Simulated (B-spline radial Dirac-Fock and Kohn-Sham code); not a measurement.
# Scattering functions of Cu²⁺

System: Cu²⁺ in the configuration [Ar] 3d8 4p1 (not the ground configuration).

Input of the calculation (task.json; shells as n, l, electrons):

```json
{"items": [{
  "Z": 29,
  "q": 2,
  "cfg": [[1, 0, 2], [2, 0, 2], [2, 1, 6], [3, 0, 2], [3, 1, 6], [3, 2, 8], [4, 1, 1]],
  "A": 63,
  "rrms": 3.8823,
  "do": ["scatter"],
  "s": [0.0, 0.03, 0.04, 0.05, 0.06, 0.07, 0.09, 0.12, 0.14, 0.18, 0.23, 0.28, 0.35, 0.44, 0.55, 0.69, 0.86, 1.07, 1.34, 1.67, 2.09, 2.62, 3.27],
  "pz": [0, 0.1, 0.14, 0.21, 0.3, 0.43, 0.62, 0.89, 1.3, 1.8, 2.7, 3.8, 5.5, 8.0, 11.0, 16.0, 24.0, 34.0, 49.0, 71.0, 100.0],
  "hv_scatter": [2000, 5000, 10000, 17479.3, 20000, 30000, 200000, 500000]
}]}
```

Command: `python xray_run.py task.json out`

Method: relativistic Hartree-Fock (Dirac-Fock) wave functions, averaged over the configuration. Computed with an atomic code on a B-spline grid. f₀ is the Fourier transform of the spherical electron density, S the Waller-Hartree incoherent function, and s = sin θ/λ. The electron scattering factor follows from the Mott-Bethe formula f_e = 0.023934 Å⁻¹·(Z − f₀)/s².

| s (Å⁻¹) | f₀ | S | f_e (Å) |
| --- | --- | --- | --- |
| 0 | 27.000 | 0.000 | – |
| 0.03 | 26.862 | 0.192 | 56.867 |
| 0.04 | 26.756 | 0.333 | 33.564 |
| 0.05 | 26.624 | 0.506 | 22.751 |
| 0.06 | 26.465 | 0.703 | 16.851 |
| 0.07 | 26.284 | 0.920 | 13.266 |
| 0.09 | 25.860 | 1.391 | 9.277 |
| 0.12 | 25.108 | 2.137 | 6.469 |
| 0.14 | 24.551 | 2.637 | 5.433 |
| 0.18 | 23.361 | 3.641 | 4.165 |
| 0.23 | 21.801 | 4.919 | 3.257 |
| 0.28 | 20.211 | 6.204 | 2.683 |
| 0.35 | 18.005 | 7.936 | 2.148 |
| 0.44 | 15.352 | 9.968 | 1.687 |
| 0.55 | 12.616 | 12.148 | 1.296 |
| 0.69 | 10.065 | 14.464 | 0.952 |
| 0.86 | 8.136 | 16.645 | 0.675 |
| 1.07 | 6.817 | 18.571 | 0.464 |
| 1.34 | 5.810 | 20.279 | 0.309 |
| 1.67 | 4.802 | 21.781 | 0.208 |
| 2.09 | 3.630 | 23.158 | 0.139 |
| 2.62 | 2.518 | 24.279 | 0.092 |
| 3.27 | 1.752 | 25.070 | 0.061 |

f₀ starts at the number of electrons, 27, and has fallen to half at s ≈ 0.51 Å⁻¹. The sum of ⟨r²⟩ over the electrons is 21.12 bohr². For an ion f_e diverges as s goes to zero, because of the net charge.
